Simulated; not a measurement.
The input (input.yaml):

```yaml
crystal:
  periodic: [false, false, false]
  atoms:
    - { symbol: Ge, position_ang: [0.0, 0.0, 0.0] }
    - { symbol: H, position_ang: [0.0, 0.0, 1.9] }
    - { symbol: O, position_ang: [1.6691, 0.0, -0.5894] }
    - { symbol: H, position_ang: [1.9855, -0.9521, -0.7061] }
    - { symbol: O, position_ang: [-0.8337, 1.4443, -0.5894] }
    - { symbol: H, position_ang: [-1.7915, 1.2136, -0.8118] }
    - { symbol: H, position_ang: [-0.73, -1.2648, -0.5162] }
    - { symbol: Cl, position_ang: [1.3216, 1.9931, 0.7946] }
    - { symbol: H, position_ang: [0.5417, 0.817, 1.9424] }
basis:
  gaussian: { orbitals: def2-SVP }
hamiltonian:
  xc: lda
relax:
  f_tol: 0.15
  max_steps: 25
  restrain:
    - { distance: [0, 7], at: 2.22, k: 30.0 }
    - { distance: [8, 1], at: 0.66, k: 30.0 }
    - { distance: [0, 1], at: 2.75, k: 30.0 }
    - { distance: [8, 7], at: 2.57, k: 30.0 }
```

Launched with:

```bash
$ dft run input.yaml --threads 2 --pin off --max-ram 3072MiB --backend cpu --events-out ev --progress --plain --runs-dir out
```

Hardware: 2 threads of AMD EPYC 9R45 96-Core Processor (Zen 5), on a shared host.

Question: Roughly how long does this run take, and how much memory?

Answer: 6.7 s, with a peak of 0.16 GiB, for 14 ionic steps.
